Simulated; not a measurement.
Values are calculated unless marked as measured or tabulated.
Species: the osmium ion Os3+. Configuration: [Xe] 4f14 5d5. Level of theory: scalar-relativistic Kohn-Sham, SCAN, spin-polarised, spherical densities, finite nucleus; open shells are filled with parallel spins first (spin-orbit coupling, left out, can overturn this in heavy ions); meta-GGA in the generalised Kohn-Sham scheme; Fermi nuclear charge, rms radius 5.4126 fm (a radial shooting solver on a logarithmic mesh with Libxc functionals).

Normalised radial functions P(r) = r R(r), r in bohr:

r          4f up    5d up
0.002165  0.0000   0.0001
0.00291   0.0000   0.0001
0.003913  0.0000   0.0003
0.005303  0.0000   0.0006
0.00713   0.0000   0.0013
0.009585  0.0001   0.0028
0.01289   0.0003   0.0059
0.01733   0.0008   0.0125
0.0233    0.0022   0.0255
0.03132   0.0061   0.0494
0.04211   0.0162   0.0901
0.05661   0.0410   0.1502
0.07612   0.0969   0.2211
0.1023    0.2108   0.2708
0.1376    0.4125   0.2406
0.1865    0.7178   0.0736
0.2507    1.0595  -0.1916
0.3371    1.3149  -0.3943
0.4532    1.3490  -0.3372
0.6093    1.1350   0.0213
0.8191    0.7844   0.4929
1.101     0.4368   0.8232
1.481     0.1941   0.8566
1.991     0.0630   0.6459
2.676     0.0139   0.3479
3.598     0.0017   0.1240
4.838     0.0001   0.0259
6.505     0.0000   0.0027

4f up: eigenvalue -83.421 eV, 0 radial nodes, <r> = 0.558 bohr, 90 % of the charge inside 0.912 bohr. 5d up: eigenvalue -36.812 eV, 2 radial nodes at r = 0.204, 0.601 bohr, <r> = 1.59 bohr, 90 % of the charge inside 2.40 bohr.

Empty levels of this run are not shown, since the potential may be unsettled where no density lies.

Time and hardware: the run behind this took 0.36 s (wall time) on one thread (processor not recorded).
